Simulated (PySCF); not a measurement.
Spectrum to structure. Method: PySCF, TDDFT wB97X-D/def2-SVPD, vertical, gas phase, core orbitals frozen in the response. Geometries: GFN2-xTB, one conformer each.

| state | ν̃ (cm⁻¹) | f | main configurations (H = HOMO, L = LUMO) |
| --- | --- | --- | --- |
| S1 | 43450 | 0.0003 | H→L (88%) |
| S2 | 49410 | 0.130 | H→L+3 (38%), H→L+2 (27%), H→L+1 (15%) |
| S3 | 49980 | 0.107 | H→L+3 (49%), H→L+1 (18%), H→L+2 (10%) |
| S4 | 52130 | 0.0043 | H→L+4 (68%), H→L+2 (20%) |
| S5 | 53650 | 0.036 | H→L+1 (32%), H→L+2 (23%), H→L+4 (17%) |
| S6 | 54000 | 0.011 | H→L+8 (46%), H-1→L+3 (30%) |
| S7 | 55040 | 0.0073 | H-1→L (71%) |
| S8 | 55910 | 0.0032 | H→L+5 (69%), H→L+1 (14%) |

Triplets computed (Tamm–Dancoff): 4.42, 5.35, 5.47 eV.

Task: Which structure fits? All have the formula C5H9NOSi.
A. `[C@H]1(CC([SiH2]N1)=O)C=C`
B. `N#C[C@@H]1COCC[SiH2]1`
C. `C=C1CN[SiH2]C(=O)C1`
D. `Cn1cccc1O[SiH3]`

Result: D. Its S1 lies at 5.39 eV; the nearest of the others has S1 at 3.45 eV. S1 is HOMO→LUMO (88%). Löwdin shares by element: HOMO carbon 74% or more (atoms not listed hold the other 26%); LUMO silicon 36%, hydrogen 32% or more (atoms not listed hold the other 32%). At the same level the other candidates give, for their lowest levels:
- `C=C1CN[SiH2]C(=O)C1`: 3.45 eV (f 0.001); 5.38 eV (f 0.018); 6.05 eV (f 0.014); 6.29 eV (f 0.100); 6.34 eV (f 0.005); T1 2.85 eV; HOMO -8.44, LUMO 0.57 eV
- `N#C[C@@H]1COCC[SiH2]1`: 7.36 eV (f 0.008); 7.61 eV (f 0.012); 7.82 eV (f 0.024); 7.85 eV (f 0.005); 7.99 eV (f 0.016); T1 6.45 eV; HOMO -9.88, LUMO 1.83 eV
- `C=C[C@@H]1CC(=O)[SiH2]N1`: 3.36 eV (f 0.001); 5.39 eV (f 0.017); 6.17 eV (f 0.030); 6.31 eV (f 0.017); 6.48 eV (f 0.008); T1 2.76 eV; HOMO -8.53, LUMO 0.62 eV

Shape of the structure used: `[CH3:1][n:2]1[cH:3][cH:4][cH:5][c:6]1[O:7][SiH3:8]`: C5–C6–O7–Si8 -1°.

Timing: 4 timed runs behind this (TDDFT wB97X-D/def2-SVPD; inputs of 17 atoms) took 76 s to 2.1 min of wall time each, on one thread of Arm Neoverse N1 or Arm Neoverse V2. The hosts were shared with other jobs.
